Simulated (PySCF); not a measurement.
Someone meant to run TPSS/cc-pVDZ run with PySCF on C$_{3}$H$_{2}$N (SMILES C=[C]C#N), doublet, geometry from GFN2-xTB.

PySCF was given this input:
```python
from pyscf import gto, scf, dft

mol = gto.Mole()
mol.atom = '''
    C    -0.15895887   -1.79696753    0.01837023
    C    -0.04522191   -0.51121592    0.00522611
    C     0.07111146    0.80388707   -0.00821806
    H    -1.12145639   -2.29501249    0.00644536
    H     0.70119490   -2.45587860    0.04212256
    N     0.17409677    1.96809562   -0.02011966
'''
mol.basis = 'cc-pvdz'
mol.spin = 1
mol.verbose = 4
mol.build()

mf = dft.UKS(mol)
mf.xc = 'tpss,lyp'
mf.kernel()
```

It wrote (shortened):

```
PySCF version 2.14.0

[INPUT] verbose = 4
[INPUT] num. atoms = 6
[INPUT] num. electrons = 27
[INPUT] charge = 0
[INPUT] spin (= nelec alpha-beta = 2S) = 1
[INPUT] symmetry False subgroup None
[INPUT] Mole.unit = angstrom
[INPUT] Symbol           X                Y                Z      unit          X                Y                Z       unit  Magmom
[INPUT]  1 C     -0.158958870000  -1.796967530000   0.018370230000 AA   -0.300388729370  -3.395776486436   0.034714703545 Bohr   0.0
[INPUT]  2 C     -0.045221910000  -0.511215920000   0.005226110000 AA   -0.085457024730  -0.966058079318   0.009875916597 Bohr   0.0
[INPUT]  3 C      0.071111460000   0.803887070000  -0.008218060000 AA    0.134381183718   1.519126397379  -0.015529882675 Bohr   0.0
[INPUT]  4 H     -1.121456390000  -2.295012490000   0.006445360000 AA   -2.119245437743  -4.336945058556   0.012179965174 Bohr   0.0
[INPUT]  5 H      0.701194900000  -2.455878600000   0.042122560000 AA    1.325066320942  -4.640937949180   0.079600102066 Bohr   0.0
[INPUT]  6 N      0.174096770000   1.968095620000  -0.020119660000 AA    0.328995214471   3.719161708756  -0.038020647119 Bohr   0.0

nuclear repulsion = 83.0784260858971
number of shells = 26
number of NR pGTOs = 118
number of NR cGTOs = 66
basis = cc-pvdz
ecp = {}

******** <class 'pyscf.dft.uks.UKS'> ********
method = UKS
initial guess = minao
damping factor = 0
level_shift factor = 0
DIIS = <class 'pyscf.scf.diis.CDIIS'>
diis_start_cycle = 1
diis_space = 8
diis_damp = 0
SCF conv_tol = 1e-09
SCF conv_tol_grad = None
SCF max_cycles = 50
direct_scf = True
direct_scf_tol = 1e-13
number electrons alpha = 14  beta = 13
XC library pyscf.dft.libxc version 7.1.2
    S. Lehtola, C. Steigemann, M. J. T. Oliveira, and M. A. L. Marques,  SoftwareX 7, 1–5 (2018)
XC functionals = tpss,lyp
    J. Tao, J. P. Perdew, V. N. Staroverov, and G. E. Scuseria,  Phys. Rev. Lett. 91, 146401 (2003)
    J. P. Perdew, J. Tao, V. N. Staroverov, and G. E. Scuseria,  J. Chem. Phys. 120, 6898 (2004)
    C. Lee, W. Yang, and R. G. Parr,  Phys. Rev. B 37, 785 (1988)
    B. Miehlich, A. Savin, H. Stoll, and H. Preuss,  Chem. Phys. Lett. 157, 200 (1989)
radial grids:
    Treutler-Ahlrichs [JCP 102, 346 (1995); DOI:10.1063/1.469408] (M4) radial grids

becke partition: Becke, JCP 88, 2547 (1988); DOI:10.1063/1.454033
pruning grids: <function nwchem_prune>
grids dens level: 3
symmetrized grids: False
atomic radii adjust function: <function treutler_atomic_radii_adjust>
small_rho_cutoff = 0
Set gradient conv threshold to 3.16228e-05
tot grids = 75872
init E= -170.721353623912

cycle= 1 E= -170.185496854325  delta_E= 0.536  |g|= 0.265  |ddm|= 2.34
cycle= 2 E= -169.956425461025  delta_E= 0.229  |g|= 0.703  |ddm|= 1.34
cycle= 3 E= -170.210205710008  delta_E= -0.254  |g|= 0.167  |ddm|= 1.04
cycle= 4 E= -170.224957618366  delta_E= -0.0148  |g|= 0.0427  |ddm|= 0.162
cycle= 5 E= -170.225392615465  delta_E= -0.000435  |g|= 0.0354  |ddm|= 0.0743
cycle= 6 E= -170.226242032216  delta_E= -0.000849  |g|= 0.00635  |ddm|= 0.0377
cycle= 7 E= -170.226271490806  delta_E= -2.95e-05  |g|= 0.00342  |ddm|= 0.00979
cycle= 8 E= -170.226287855131  delta_E= -1.64e-05  |g|= 0.00101  |ddm|= 0.00819
cycle= 9 E= -170.226290290019  delta_E= -2.43e-06  |g|= 0.000274  |ddm|= 0.00402
cycle= 10 E= -170.226290556784  delta_E= -2.67e-07  |g|= 0.000138  |ddm|= 0.00144
cycle= 11 E= -170.226290563908  delta_E= -7.12e-09  |g|= 0.000137  |ddm|= 0.000289
cycle= 12 E= -170.226290575471  delta_E= -1.16e-08  |g|= 1.19e-05  |ddm|= 0.000193
cycle= 13 E= -170.22629057567  delta_E= -1.99e-10  |g|= 5.6e-06  |ddm|= 2.7e-05
Extra cycle  E= -170.226290575552  delta_E= 1.18e-10  |g|= 1.66e-05  |ddm|= 2.2e-05
converged SCF energy = -170.226290575552  <S^2> = 0.76581689  2S+1 = 2.0157548
```

### Question
What went wrong, and how is it mended?

### Answer
The correlation part of another functional was typed. The run ends without an error, but with the wrong result: -170.22629 Eh against -170.20311 Eh for the correct input (-14.55 kcal/mol). Signs: functional in use tpss,lyp in place of tpss. Mend: 'tpss'.
```diff
 mf = dft.UKS(mol)
-mf.xc = 'tpss,lyp'
+mf.xc = 'tpss'
 mf.kernel()
```
